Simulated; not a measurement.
Reactions of `BC[SiH](N)Cl`.

Calculated with an electronic-structure code (gas phase, PBE0-D4/def2-TZVP geometries, no zero-point term in ΔE). CCSD(T)/CBS is the MP2 limit (def2-TZVPP, def2-QZVPP) plus CCSD(T) − MP2 in def2-TZVPP, frozen cores. This one scheme is used for every species. Functionals use def2-TZVPP. For Br, Ga, Ge outer-core shells are correlated without core-valence functions, which leaves a few kJ/mol of doubt a bond. Scalar relativity is left out up to krypton. Each species was taken in one conformer, which may not be the lowest. Close contacts that the SMILES don't draw, and that count in the energies: Br···B 2.32 Å in `BCBr`.

| reaction | CCSD(T)/CBS(def2) (kJ/mol) |
| --- | --- |
| `BC[SiH](N)Cl` + `NC(O)(O)F` → `BC[SiH](F)Cl` + `NC(N)(O)O` | -65 |
| `BC[SiH](N)Cl` + `S[CH2][GeH3]` → `BS[CH2][GeH3]` + `C[SiH](N)Cl` | -92 |
| `BC[SiH](N)Cl` + `[F][GeH2][Br]` → `N[SiH](Cl)[GeH2][F]` + `BCBr` | ? |
| `BC[SiH](N)Cl` + `COCN` → `BNCOC` + `C[SiH](N)Cl` | ? |
| `BC[SiH](N)Cl` + `[OH][GaH2]` → `B[O][GaH2]` + `C[SiH](N)Cl` | -116 |
| `BC[SiH](N)Cl` + `CN[SiH2]F` → `BN(C)[SiH2]F` + `C[SiH](N)Cl` | -121 |
| `BC[SiH](N)Cl` + `N[SiH](N)F` → `N[Si@H](F)N[Si@@H](N)Cl` + `BC` | -53 |
| `BC[SiH](N)Cl` + `SBS` → `BSBS` + `C[SiH](N)Cl` | -63 |
| `BC[SiH](N)Cl` + `C[SiH2]N[SiH3]` → `BN([SiH3])[SiH2]C` + `C[SiH](N)Cl` | ? |
| `BC[SiH](N)Cl` + H₂S → `N[SiH](S)Cl` + `BC` | -43 |

**Question.** Fill in the missing values. (Best estimate.)

**Answer.** The program gave: `BC[SiH](N)Cl` + `[F][GeH2][Br]` → `N[SiH](Cl)[GeH2][F]` + `BCBr`: +139.4 kJ/mol; `BC[SiH](N)Cl` + `COCN` → `BNCOC` + `C[SiH](N)Cl`: -128.7 kJ/mol; `BC[SiH](N)Cl` + `C[SiH2]N[SiH3]` → `BN([SiH3])[SiH2]C` + `C[SiH](N)Cl`: -112.7 kJ/mol.

Largest T1 diagnostic: 0.016, for `B[O][GaH2]`.

Wall times of runs on species here (3 to 15 atoms): PBE0-D4/def2-TZVPP single point (25 runs), 0.25 to 8.1 s each on 2 to 4 threads, plus one NVIDIA H100 GPU for 2 of the runs; PBE0-D4/def2-TZVP vibrational analysis (18 runs), 2.9 s to 3.2 min each on 2 to 4 threads, plus one NVIDIA H100 GPU for 2 of the runs. They ran on various AMD EPYC, Arm Neoverse and Intel Xeon processors (where recorded). Some hosts and some GPUs were shared, and the program was a development build.
